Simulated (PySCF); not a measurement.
C2H5FO2Si, singlet, geometry from GFN2-xTB. Base run: PySCF with PBE0/6-31G.

PySCF was given this input:
```python
from pyscf import gto, scf, dft

mol = gto.Mole()
mol.atom = '''
    F     1.942800   -0.189512   -0.892061
    Si    0.856598   -0.218561    0.292319
    C    -0.224157    1.352583    0.330621
    O    -1.529676    0.785663    0.449002
    C    -1.604380   -0.416691   -0.243919
    O    -0.410032   -1.142468   -0.141648
    H     1.491241   -0.710590    1.488032
    H    -0.105188    2.021045    1.179255
    H    -0.149314    1.943218   -0.592536
    H    -2.418170   -0.999859    0.197741
    H    -1.807249   -0.249269   -1.315454
'''
mol.basis = '6-31g'
mol.charge = 0
mol.spin = 0
mol.verbose = 4
mol.build()

mf = dft.RKS(mol)
mf.xc = 'pbe0'
mf.kernel()
mo_i, mo_e, stable_i, stable_e = mf.stability(internal=True, external=True, return_status=True, nroots=6, tol=1e-6)
print('internally stable:', stable_i, ' externally stable:', stable_e)
if not stable_e:
    umf = mf.to_uhf() if not hasattr(mf, 'xc') else mf.to_uks()
    umf.scf_summary = {}
    umf.kernel(umf.make_rdm1(mo_e, umf.mo_occ))
mf.analyze()
```

The bond that is stretched is that between atoms 1 and 2. A test that says stable can miss a lower solution.

The base run was repeated with changes; each row names its change, and settings that it needs were set with it.

```csv
change,ΔE vs base (mEh),<S^2>,E after following the instability (Eh),<S^2> there,HOMO-LUMO gap (eV),stability test says,outcome
base,0.000,0.000,-,-,8.52,stable,converged
bond × 1.25,28.876,0.000,-,-,7.22,stable,converged
bond × 1.5,94.600,0.000,-,-,5.70,stable,converged
bond × 1.8,156.9,0.000,-618.26916,0.34,3.60,external instability,converged
bond × 2.2,207.8,0.000,-618.23777,0.69,2.18,external instability,converged
bond × 3.0,-,-,-,-,-,-,not converged
```

Where a bond breaks into two radicals, a solution with restricted orbitals usually stops being the lowest and lies too high; an unrestricted one lies lower at the price of spin contamination, which <S^2> shows.
